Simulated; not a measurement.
Program: an electronic-structure code.

Input:

```yaml
crystal:
  lattice:
    - [8.1, 0.0, 0.0]
    - [0.0, 5.727565, 0.0]
    - [0.0, 0.0, 16.295674]
  atoms:
    - { symbol: Al, position: [0.25, 0.25, 0.061366] }
    - { symbol: Al, position: [0.75, 0.25, 0.061366] }
    - { symbol: Al, position: [0.25, 0.75, 0.061366] }
    - { symbol: Al, position: [0.75, 0.75, 0.061366] }
    - { symbol: Al, position: [-6.433e-05, -0.00095235, 0.13844347] }
    - { symbol: Al, position: [0.49982646, 0.00043824, 0.13948227] }
    - { symbol: Al, position: [-6.8e-05, 0.50092325, 0.13839239] }
    - { symbol: Al, position: [0.49983159, 0.49957874, 0.13948771] }
    - { symbol: Al, position: [0.25273377, 0.25001303, 0.226403] }
    - { symbol: Al, position: [0.7466301, 0.24999631, 0.22645813] }
    - { symbol: Al, position: [0.25282926, 0.75002282, 0.2298023] }
    - { symbol: Al, position: [0.74622052, 0.75003788, 0.22975314] }
    - { symbol: Al, position: [-0.0004727, -0.00558652, 0.30410056] }
    - { symbol: Al, position: [0.49952138, 0.00290811, 0.30812916] }
    - { symbol: Al, position: [-0.0004802, 0.50560504, 0.30402644] }
    - { symbol: Al, position: [0.49953128, 0.49713394, 0.30812937] }
    - { symbol: H, position: [-0.00020312, 0.25017008, 0.37029192] }
basis:
  ecutwfc: 420.0
kpoints:
  mp_grid: { grid: [2, 3, 1] }
hamiltonian:
  xc: pbe
scf:
  occupations: { method: fermi_dirac, width: 0.1 }
  lower_state_search: "off"
  max_iter: 5
neb:
  images: 3
  f_tol: 0.05
  max_iterations: 8
  order_check: false
  spring: 0.1
  optimiser: fire
  constraints: [{ sites: [0, 1, 2, 3] }]
  final_atoms:
    - { symbol: Al, position: [0.25, 0.25, 0.061366] }
    - { symbol: Al, position: [0.75, 0.25, 0.061366] }
    - { symbol: Al, position: [0.25, 0.75, 0.061366] }
    - { symbol: Al, position: [0.75, 0.75, 0.061366] }
    - { symbol: Al, position: [-6.8e-05, 0.00092324, 0.13839239] }
    - { symbol: Al, position: [0.49983159, -0.00042127, 0.13948771] }
    - { symbol: Al, position: [-6.433e-05, 0.49904764, 0.13844347] }
    - { symbol: Al, position: [0.49982646, 0.50043823, 0.13948227] }
    - { symbol: Al, position: [0.25282926, 0.25002281, 0.2298023] }
    - { symbol: Al, position: [0.74622052, 0.25003787, 0.22975314] }
    - { symbol: Al, position: [0.25273377, 0.75001302, 0.226403] }
    - { symbol: Al, position: [0.7466301, 0.7499963, 0.22645813] }
    - { symbol: Al, position: [-0.0004802, 0.00560503, 0.30402644] }
    - { symbol: Al, position: [0.49953128, -0.00286607, 0.30812937] }
    - { symbol: Al, position: [-0.0004727, 0.49441347, 0.30410056] }
    - { symbol: Al, position: [0.49952138, 0.5029081, 0.30812916] }
    - { symbol: H, position: [-0.00020312, 0.75017007, 0.37029192] }
```

Run as:

```bash
$ dft run input.yaml --threads 1 --pin off --max-ram 3072MiB --backend cpu --events-out ev --progress --plain --runs-dir out
```

Does this input run?

No converged result was reached.

```
[...]
Error: did not converge after 5 iterations: dr2 = 1.35e-5 (threshold 1.00e-7), under the density mixer `msr1`, which `scf.mixing.algorithm: auto` chose by the deck's other keys (type `scf.mixing.algorithm: msr1` to keep it); raise `scf.max_iter`, which need not help a stalled SCF, or adjust the mixing (`scf.mixing`) or, under a smearing, its width (`scf.occupations.width`, in either direction: another width is another result); this run sums exchange and correlation on more points than the dense …
```

The PBE path search behind this (17 atoms in its input) lasted 5.5 s of wall time on one thread of Intel Xeon Platinum 8488C (Sapphire Rapids), with a peak memory of 0.69 GiB. The host was shared with other jobs. The program was a development build.
